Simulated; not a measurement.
Consider the formal exchange of groups at the Sn–Al bond: `[CH3][AlH][SnH3]` + `C=[CH][AlH2]` → `C=[C]([AlH2])[SnH3]` + `[CH3][AlH2]`.

Gas-phase electronic energies from the program, PBE0-D4/def2-TZVP geometries. CBS: MP2 limit from def2 TZ/QZ plus the TZ coupled-cluster correction, frozen cores. This one scheme is used for every species. Functionals use def2-TZVPP. def2 core potentials past Kr. For Sn outer-core shells are correlated without core-valence functions, which leaves a few kJ/mol of doubt a bond.

`[CH3][AlH][SnH3]`:

Z-matrix (Å, degrees):
```
C
Al 1 1.951
H 1 1.092 2 113.7
H 1 1.096 2 110.1 3 121.4
H 1 1.096 2 110.3 3 -121.7
Sn 2 2.662 1 122.1 3 -1.5
H 2 1.592 1 119.4 3 178.6
H 6 1.714 2 112.5 1 -119.8
H 6 1.714 2 112.5 1 121.1
H 6 1.714 2 113.7 1 0.6
```

`C=[CH][AlH2]`:

Cartesian coordinates in Å:
```
C 0.361 1.160 -0.656
C -0.369 0.042 -0.593
Al -0.170 -1.147 0.925
H 1.069 1.426 0.127
H 0.294 1.867 -1.481
H -1.053 -0.144 -1.421
H -1.009 -2.488 1.060
H 0.878 -0.716 2.038
```

`C=[C]([AlH2])[SnH3]`:

Z-matrix (Å, degrees):
```
Sn
C 1 2.135
H 1 1.710 2 110.5
H 1 1.710 2 110.5 3 -119.8
H 1 1.712 2 108.2 3 120.1
Al 2 1.940 1 124.8 3 60.1
C 2 1.340 1 118.0 3 -119.9
H 6 1.589 2 117.6 1 -180.0
H 6 1.588 2 120.7 1 0.0
H 7 1.092 2 121.8 1 180.0
H 7 1.092 2 123.9 1 -0.0
```

`[CH3][AlH2]`:

Cartesian coordinates in Å:
```
C -0.598 0.599 0.291
Al 0.685 -0.714 -0.367
H -1.554 0.149 0.572
H -0.200 1.081 1.192
H -0.788 1.397 -0.432
H 0.628 -2.223 0.132
H 1.827 -0.289 -1.388
```

```json
{"level": "PBE-D4", "ΔE (kJ/mol)": "67.8"}
{"level": "r2SCAN-D4", "ΔE (kJ/mol)": "65.6"}
{"level": "B2PLYP", "ΔE (kJ/mol)": "61.5"}
{"level": "PBE", "ΔE (kJ/mol)": "71.9"}
{"level": "r2SCAN", "ΔE (kJ/mol)": "66.5"}
{"level": "PBE0", "ΔE (kJ/mol)": "71.7"}
{"level": "SCS-MP2/def2-TZVPP", "ΔE (kJ/mol)": "50.5"}
{"level": "HF/def2-QZVPP", "ΔE (kJ/mol)": "63.1"}
```

(1) What does CCSD(T)/CBS give? (Estimate.)

Largest T1 diagnostic among the species: 0.013.

Answers

(1) The program gave: +58.3 kJ/mol. The listed levels differ from it by 9.5, 7.3, 3.2, 13.6, 8.2, 13.4, -7.8, 4.8 kJ/mol.

In def2-TZVPP, CCSD(T) changes the Hartree–Fock value by −8.6 kJ/mol (the triples alone add −2.8 kJ/mol) and MP2 changes it by −14.0 kJ/mol. The D4 term adds −6.8 kJ/mol with B3LYP and −3.5 kJ/mol with PBE0; it sums over pairs of atoms, weighted by their polarisabilities, and B3LYP, whose exchange is more repulsive, gets the larger term.

B3LYP here is the variant with VWN-RPA as its local correlation; programs differ in this.

CCSD(T)/CBS has its own doubt, a few kJ/mol and more with outer-core shells, so smaller differences from it don't rank the levels.

Wall-clock times of runs on species here (7 to 11 atoms): PBE-D4/def2-TZVPP single point (4 runs), 1.3 to 3.3 s each on 2 to 4 threads; PBE0-D4/def2-TZVPP single point (4 runs), 1.2 to 3.6 s each on 2 to 4 threads; MP2/def2-QZVPP single point (3 runs), 16 to 24 s each on 2 to 4 threads; PBE0-D4/def2-TZVP relaxation (4 runs), 4.3 to 24 s each on 2 to 4 threads; PBE0-D4/def2-TZVP vibrational analysis (3 runs), 36 s to 2.6 min each on 2 threads; CCSD(T)/def2-QZVPP single point, 6.2 min on 2 threads. They ran on Arm Neoverse V2 or Intel Xeon Platinum 8488C (where recorded). Some hosts were shared with other jobs. The program was a development build.
